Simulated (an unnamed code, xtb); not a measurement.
PBE against PBE0 for trisilane (SMILES [SiH3][SiH2][SiH3]), multiplicity 1. Each level is taken at its own relaxed geometries (xtb for GFN2-xTB; the unnamed code for the rest; where no basis is named, def2-TZVP; correlated levels with the program's default frozen cores; DFT functionals carry a dispersion term only where D3 is named).

The structure compared is the lowest at PBE0 among those that both levels reach and that pass the checks made (modes over 15 cm⁻¹, clear bonding, no singlet with degenerate open orbitals and, where defined, T1 under 0.022 for singlets or 0.03 for open shells and <S²> within 0.1 of the pure value). Its geometry at PBE0:

```xyz
11

Si     1.0621     1.4807     0.7391
Si    -0.6127    -0.1548     0.7252
Si    -0.6064    -1.3657    -1.2783
H      2.3969     0.8434     0.5787
H      0.8537     2.4317    -0.3860
H      1.0493     2.2439     2.0161
H     -1.9411     0.4971     0.9043
H     -0.4018    -1.0885     1.8677
H     -0.8284    -0.4480    -2.4282
H     -1.6780    -2.3978    -1.2792
H      0.7063    -2.0421    -1.4595
```
Charge 0, spin multiplicity 1.

```tsv
quantity	GFN2-xTB	PBE	PBE0	MP2	PBE − PBE0
Cs saddle (mode on H atoms) above the C2v minimum (kcal/mol)	-	0.9	0.9	-	0.0
mean Si–H bond (Å)	1.468	1.498	1.488	1.481	+0.009
mean Si–Si bond (Å)	2.315	2.350	2.341	2.347	+0.009
highest mode (cm⁻¹)	2240	2170	2230	2290	-59
harmonic zero-point energy (kcal/mol)	39.61	40.18	41.46	42.72	-1.28
```

A dash: that level gave no like point that passes the checks.

Energy differences are electronic, without zero-point terms. The ab initio and DFT runs are restricted. MP2 started from a stationary point reached with PBE0/def2-TZVP. Only some starts were tried; other isomers or loose complexes may lie lower. Modes are matched by rank, not by symmetry. 

PBE0 is itself an approximate functional, so these are differences between two approximations. Differences are taken before rounding.
Bonds are judged by distance (1.2 times the sum of covalent radii, 1.32 for bridging hydrogen, 1.5 where pieces are held stiffly; atoms across a flat four-ring of two O, N, S or halogen bridges, and doubly bridged s-block atoms, are not joined).
